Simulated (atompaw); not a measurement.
tungsten: PAW (atompaw) pseudisation with PBE, scalar-relativistic reference atom.

atompaw 4.2.0.5 input, output lines left out:

```
W 74
GGA-PBE scalarrelativistic loggrid 2001 logderivrange -8 5 326
6 6 5 4 0 0
6 1 0
5 2 4
0 0 0
c
c
c
c
v
v
c
c
c
v
v
c
c
v
c
2
1.95 1.60 1.80 1.10
n
n
y
1.05
n
custom polynom2 7 10 vanderbiltortho sinc
bessel
1.95
1.55
1.95
1.95
1.95
1.95
```

All-electron outer shells of the reference configuration (PBE, scalar-relativistic, ld1.x):

```
shell  level (eV)  outermost node (bohr)  outermost maximum (bohr)
   4d     -238.43                   0.22                      0.45
   5s      -79.07                   0.53                      0.96
   5p      -43.20                   0.57                      1.09
   4f      -33.21                      –                      0.43
   6s       -5.71                   1.28                      2.67
   5d       -4.48                   0.63                      1.49
   6p       -1.36                   1.54                      3.75
```

Q: Does this generation succeed?

A: No. atompaw 4.2.0.5 stopped with "atompaw: The overlap operator has at least one negative eigenvalue!": the overlap operator built from these waves and projectors is not positive definite.

Time and hardware: the atompaw run behind this lasted 19 s of wall time on one thread (processor not recorded).
